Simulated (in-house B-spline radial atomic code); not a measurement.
A calculation on Te IX (Te8+): its settings, and results tabulated from the run. Method: scalar-relativistic (X2C) BHandHLYP, spin-polarised, spherical fractional occupations, Fermi nucleus of rms radius 4.7423 fm. Calculated with a B-spline radial code for spherical atoms.

Command:
```bash
python run_scf.py task.json out
```
Settings (nuclear radius in fm, mass in u):
```
Z                52
configuration    [Kr] 4d8
hamiltonian      x2c
method           bhandhlyp
spin_polarised   True
nucleus          fermi
rms_radius       4.7423
atomic_mass      129.90622
speed_of_light   137.035999084
```

Output (hartree, bohr):
```
 radial grid: 65 intervals, B-splines of order 8, outer radius 11.954 bohr

 iter        energy (Eh)    residual
    1       -6753.811006    1.20e+00
    2       -6770.710062    5.02e-01
    3       -6775.076008    1.52e-01
    4       -6775.429684    4.62e-02
    5       -6775.452593    1.82e-02
    6       -6775.458761    1.86e-03
    7       -6775.458795    1.06e-04
    8       -6775.458795    4.17e-06
    9       -6775.458795    1.77e-07

 total energy                     -6775.45880
 kinetic                            7167.3477
 electron-nucleus                 -16258.5793
 Hartree                            2489.0542
 exact exchange                      -85.2369
 exchange-correlation                -88.0445

 orbital      occ     eigenvalue          <r>       <r^2>       <1/r>       r_max
 1s up      1.000     -1172.3535    0.0272075  0.00101306      58.292     0.01722
 1s down    1.000     -1172.3531    0.0272074  0.00101305     58.2921     0.01722
 2s up      1.000      -185.6130     0.119237   0.0168317     13.2645      0.1012
 2s down    1.000      -185.5737     0.119228   0.0168292     13.2658      0.1012
 2p up      3.000      -167.1095     0.104475   0.0133415      12.247     0.08092
 2p down    3.000      -167.0733     0.104461   0.0133379     12.2484     0.08092
 3s up      1.000       -41.4356     0.320903    0.117839      4.6787      0.2922
 3s down    1.000       -41.4174     0.320818    0.117754     4.67895      0.2923
 3p up      3.000       -35.3341      0.31902    0.118138     4.36069      0.2859
 3p down    3.000       -35.3125     0.318903    0.118017     4.36105      0.2859
 3d up      5.000       -26.0739     0.295795    0.103539     4.09871      0.2375
 3d down    5.000       -26.0307     0.295931    0.103611     4.09635      0.2377
 4s up      1.000       -11.0765     0.754026    0.640521      1.8675      0.6974
 4s down    1.000       -10.9287     0.753785    0.640326     1.86877      0.6966
 4p up      3.000        -9.1008     0.800529    0.726801     1.70573      0.7309
 4p down    3.000        -8.9301     0.801273    0.728507      1.7043      0.7304
 4d up      5.000        -6.1156     0.899599    0.932918     1.45986      0.7891
 4d down    3.000        -5.8276     0.908973    0.954063     1.44589      0.7925
```


Caution: exact exchange at fractional occupations of open shells leaves self-interaction of up to several eV.

One-electron X2C: radii and densities carry no picture-change correction, so inner-shell <1/r> comes out high (for 1s by about 2 % at Z = 33, 5 % at 54, 10 % at 75, 30 % at 118) and <r> low.

Timing: the run behind this took 0.23 s (wall time) on one thread (processor not recorded).
